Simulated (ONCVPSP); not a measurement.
# Fr ONCV: all-electron and pseudo phase curves

ONCVPSP 4.0.1 input, shortened (lines: element, Z, core and valence counts, functional; n l f; lmax; l rc ep ncon nbas qcut; lloc lpopt rc5 dvloc0; l nproj debl; icmod fcfact rcfact), PBE, scalar-relativistic:

```
  Fr 87.00   13    3        4      upf
    1    0    2.00
    2    0    2.00
    2    1    6.00
    3    0    2.00
    3    1    6.00
    3    2   10.00
    4    0    2.00
    4    1    6.00
    4    2   10.00
    4    3   14.00
    5    0    2.00
    5    1    6.00
    5    2   10.00
    6    0    2.00
    6    1    6.00
    7    0    1.00
    3
    0    3.20    0.00    4    7    4.40
    1    3.40    0.00    4    9    4.90
    2    3.55    0.45    3    7    2.60
    3    2.70    0.37    4    8    4.30
    4    4    2.60    2.00
    0    2    1.20
    1    2    0.50
    2    2    1.80
    3    1    2.30
    0    0.00    0.00
```

In the d channel the program set the typed energies aside and used 0.050, 1.850 Ha.

The phase is arctan(r·R′/R) of the radial function R(r), unwrapped; energies in Ha, scanned from -3 to 5 Ha. A pole is an energy at which the radial function vanishes at the test radius. The pseudo phase is shifted by a multiple of π to meet the all-electron one at the reference energy, and phase errors are pseudo minus all-electron; the curves can meet again beyond the range given. Levels narrower than the energy grid can be missing from the lists of poles. Where the grid stepped over a known ghost or core level, its pole and its step of π were put in at the level’s energy.

```json
{"channel": "s", "radius (bohr)": "3.25", "reference energy (Ha)": "-0.08", "poles, all-electron": "-0.99, 1.46", "poles, pseudo": "-0.99, 1.44, 4.40", "unbroken range about the reference energy with phases within 0.05 rad": "below 2.4", "phase error 1 Ha above the reference energy (rad)": "-0.001"}
{"channel": "p", "radius (bohr)": "3.45", "reference energy (Ha)": "-0.45", "poles, all-electron": "-0.32, 1.83", "poles, pseudo": "-0.32, 1.81, 4.64", "unbroken range about the reference energy with phases within 0.05 rad": "below 2.7", "phase error 1 Ha above the reference energy (rad)": "-0.002"}
{"channel": "d", "radius (bohr)": "3.59", "reference energy (Ha)": "0.05", "poles, all-electron": "-2.12, 0.49, 2.60", "poles, pseudo": "0.49, 2.59", "unbroken range about the reference energy with phases within 0.05 rad": "-2.1 to 3.6", "phase error 1 Ha above the reference energy (rad)": "-0.002"}
{"channel": "f", "radius (bohr)": "2.75", "reference energy (Ha)": "0.37", "poles, all-electron": "0.66, 3.17", "poles, pseudo": "0.70", "unbroken range about the reference energy with phases within 0.05 rad": "0.2 to 0.8", "phase error 1 Ha above the reference energy (rad)": "+0.635"}
```

Phases in the s channel:

| E (Ha) | all-electron | pseudo |
| --- | --- | --- |
| -2.98 | 1.413 | 1.412 |
| -2.54 | 1.393 | 1.393 |
| -2.10 | 1.363 | 1.363 |
| -1.66 | 1.307 | 1.307 |
| -1.22 | 0.988 | 0.988 |
| -0.78 | -1.780 | -1.780 |
| -0.34 | -2.050 | -2.050 |
| 0.10 | -3.252 | -3.252 |
| 0.54 | -4.394 | -4.395 |
| 0.98 | -4.610 | -4.611 |
| 1.42 | -4.705 | -4.709 |
| 1.86 | -4.781 | -4.789 |
| 2.30 | -4.884 | -4.920 |
| 2.74 | -5.225 | -5.724 |
| 3.18 | -7.259 | -7.561 |
| 3.62 | -7.662 | -7.746 |
| 4.06 | -7.760 | -7.816 |
| 4.50 | -7.809 | -7.865 |
| 4.94 | -7.843 | -7.922 |

The ONCVPSP run behind this took 8.6 s of wall time on one thread (processor not recorded).
